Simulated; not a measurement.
Molecule: C$_{2}$H$_{4}$O, net charge 0, singlet state. SMILES: C(=C)O. Vinyl alcohol in its planar (Cs) anti conformer, with O3-H7 pointing away from the C=C bond and H4 cis to O3; the syn conformer is the more stable one.

Atoms: C1, C2, O3, H4, H5, H6, H7. Bonds: C1-C2, C1-H4, C1-H5, C2-O3, C2-H6, O3-H7.

Optimised bond lengths (Å) and angles (degrees) at several levels: HF/def2-TZVP with the program; SVWN5/def2-TZVP with the program; PBE/def2-TZVP with the program; r2SCAN/def2-TZVP with the program; PBE0/def2-TZVP with the program; wB97X-V/def2-TZVP with the program; MP2/def2-TZVP with the program.

```csv
coordinate,HF/def2-TZVP,SVWN5/def2-TZVP,PBE/def2-TZVP,r2SCAN/def2-TZVP,PBE0/def2-TZVP,wB97X-V/def2-TZVP,MP2/def2-TZVP
C1-C2,1.312,1.326,1.335,1.327,1.324,1.324,1.330
C1-H4,1.073,1.093,1.090,1.083,1.083,1.084,1.081
C1-H5,1.071,1.090,1.087,1.080,1.080,1.082,1.079
C2-O3,1.348,1.351,1.372,1.365,1.357,1.366,1.366
C2-H6,1.076,1.099,1.095,1.088,1.088,1.089,1.086
O3-H7,0.940,0.971,0.970,0.962,0.959,0.960,0.963
C2-C1-H4,121.5,121.1,121.5,121.3,121.5,121.2,121.1
C2-C1-H5,119.7,119.8,119.6,119.6,119.6,119.7,119.3
H4-C1-H5,118.8,119.1,118.8,119.1,118.9,119.1,119.5
C1-C2-O3,122.8,122.4,122.4,122.2,122.6,122.3,122.0
C1-C2-H6,121.5,121.6,121.8,122.1,121.6,122.0,121.9
```
